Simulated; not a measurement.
Cost and result up the ladder for AlH2(nPr) (C3H9Al) (13 atoms). Total charge 0; singlet. Geometry: r2SCAN-D4/def2-SVP.

Cartesian coordinates in Å:
```
Al 1.687 1.712 -0.125
H 1.446 3.120 0.584
H 3.186 1.235 -0.386
C 0.172 0.550 -0.600
C -0.171 -0.479 0.498
C -1.344 -1.385 0.130
H 0.395 0.007 -1.539
H -0.725 1.163 -0.810
H -0.407 0.042 1.446
H 0.712 -1.109 0.717
H -1.127 -1.954 -0.789
H -1.571 -2.109 0.930
H -2.255 -0.791 -0.057
```

The program on 4 threads of Intel Xeon Platinum 8259CL on a shared host. Times are rough, and most runs start from the orbitals of an earlier one. ωB97M-V/def2-TZVP serves as the yardstick here, not as an exact answer. Differences are given only for rows in sets of like size (and for xTB, whose basis is part of the method), since another set adds its own error. Binding counts from free atoms at the same level (Al doublet, H doublet, C triplet; other spins of the atoms weren't run), without zero-point energy or a counterpoise term.

B3LYP takes the VWN-RPA correlation. Correlated methods freeze 8 core orbitals.

Correlated methods converge slowly with the basis.

| level | functions | binding energy per atom (eV) | difference from ωB97M-V/def2-TZVP (eV) |
| --- | --- | --- | --- |
| PBE0-D4/def2-TZVPD | 235 | 3.68 | 0.00 |
| PBE-D4/def2-SVP | 105 | 3.73 | – |
| r2SCAN-D4/def2-TZVP | 184 | 3.68 | 0.00 |
| PBE-D4/def2-TZVPD | 235 | 3.70 | 0.02 |
| revPBE-D4/def2-TZVP | 184 | 3.64 | -0.04 |
| CCSD(T)/def2-TZVPP | 261 | 3.60 | -0.07 |
| B3LYP-D4/def2-TZVP | 184 | 3.67 | 0.00 |
| HF/STO-3G | 33 | 3.81 | – |
| HF/def2-TZVP | 184 | 2.81 | -0.87 |
| ωB97M-V/def2-TZVP | 184 | 3.68 | 0.00 |
| r2SCAN-D4/def2-TZVPD | 235 | 3.68 | 0.00 |
| PBE-D4/def2-TZVP (with forces) | 184 | 3.70 | 0.02 |
| PBE0-D4/def2-SVP | 105 | 3.71 | – |
| PBE0-D4/def2-TZVP | 184 | 3.68 | 0.00 |

Question: Estimate how long each takes.

Answer: HF/STO-3G 0.15 s; PBE-D4/def2-SVP 0.85 s; HF/def2-TZVP 0.9 s; PBE0-D4/def2-SVP 0.95 s; revPBE-D4/def2-TZVP 1.4 s; B3LYP-D4/def2-TZVP 1.7 s; PBE-D4/def2-TZVP (with forces) 1.8 s; PBE0-D4/def2-TZVP 1.8 s; PBE-D4/def2-TZVPD 2 s; r2SCAN-D4/def2-TZVP 2.3 s; PBE0-D4/def2-TZVPD 2.5 s; r2SCAN-D4/def2-TZVPD 3.2 s; ωB97M-V/def2-TZVP 4.8 s; CCSD(T)/def2-TZVPP 3.1 min. On shared hardware such times vary by a factor of up to 3.
